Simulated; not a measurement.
Trial structure: [TiCl2(OSiH3)]+, multiplicity 1.

```xyz
8

Ti    -0.2138     0.6080     1.7762
Cl     0.6491    -1.1700     2.5041
Cl     1.5394     1.7701     1.4371
O     -0.7890     0.2310     0.2408
Si    -0.3527    -0.3152    -1.2602
H      0.4211     0.8561    -1.8016
H     -1.6460    -0.4966    -1.9229
H      0.3919    -1.4833    -0.9734
```
Charge +1, spin multiplicity 1.

The numbers are results of PBE0/def2-TZVP, unrestricted as run, not measurements.

After 19 energy evaluations the energy has fallen by 33.38 kJ/mol with the Ti–O–Si linkage intact, and the Ti centre is pyramidal, angles summing to 337°. The Ti–O–Si angle opens and Ti1···Si5 lengthens (3.18 → 3.41 Å); this contact across the oxygen falls within the distance cutoff at the start but is not a bond. The end point (Cs): minimum.

Final distances Ti1–Cl2 2.126 Å, Ti1–Cl3 2.126 Å, Ti1–O4 1.691 Å; angles at Ti1 112, 112, 114°.

No other multiplicity that converged ends lower. At the end point <S²> = 0.00. Bonds are judged by distance (1.2 times the sum of covalent radii, 1.32 for bridging hydrogen, 1.5 where pieces are held stiffly; atoms across a flat four-ring of two O, N, S or halogen bridges, and doubly bridged s-block atoms, are not joined).
